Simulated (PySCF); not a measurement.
A species of formula C3H10O2Si has this rotational fingerprint, computed with PBE0-D3(BJ)/def2-SVP geometry optimisation, gas phase in PySCF 2.14.0:

```
Rotational constants : A = 5270, B = 1506, C = 1274 MHz
Dipole components    : |μa| = 1.04 D, |μb| = 0.34 D, |μc| = 0.73 D
Inertial defect      : -34.75 u·Å²
κ                    : -0.88
```

Question: Which candidate fits, each taken in the one conformer that was computed?
A. `[CH3:1][O:2][SiH:3]([CH3:4])[O:5][CH3:6]` with C1–O2–Si3–C4 -179°, O2–Si3–O5–C6 64°
B. `[CH3:1][CH:2]([CH3:3])[O:4][SiH2:5][OH:6]` with C1–C2–O4–Si5 -152°, C2–O4–Si5–O6 142°, O4–Si5–O6–H -52°
C. `[CH3:1][CH2:2][O:3][Si@@H:4]([CH3:5])[OH:6]` with C1–C2–O3–Si4 173°, C2–O3–Si4–C5 73°, O3–Si4–O6–H 52°

Answer: C. It is CCO[Si@@H](C)O, an asymmetric top, point group C1. The candidates at the same level (rigid rotor, commonest isotopes):

| SMILES | A (MHz) | B (MHz) | C (MHz) | μa (D) | μb (D) | μc (D) | Δ (u·Å²) | point group | rotor |
| --- | --- | --- | --- | --- | --- | --- | --- | --- | --- |
| CO[SiH](C)OC | 3238 | 2384 | 1639 | 0.15 | 0.33 | 0.81 | -59.63 | C1 | asymmetric top |
| CCO[Si@@H](C)O | 5270 | 1506 | 1274 | 1.04 | 0.34 | 0.73 | -34.75 | C1 | asymmetric top |
| CC(C)O[SiH2]O | 5947 | 1475 | 1254 | 1.50 | 0.65 | 1.33 | -24.69 | C1 | near-prolate asymmetric top |

`CO[SiH](C)OC` has B 58 % too high; `CC(C)O[SiH2]O` has A 13 % too high. No structure here is proved a minimum.

Timing: 3 timed runs behind this (PBE0-D3(BJ)/def2-SVP geometry optimisation; inputs of 16 atoms) took 60 to 80 s of wall time each, on one thread (processor not recorded).
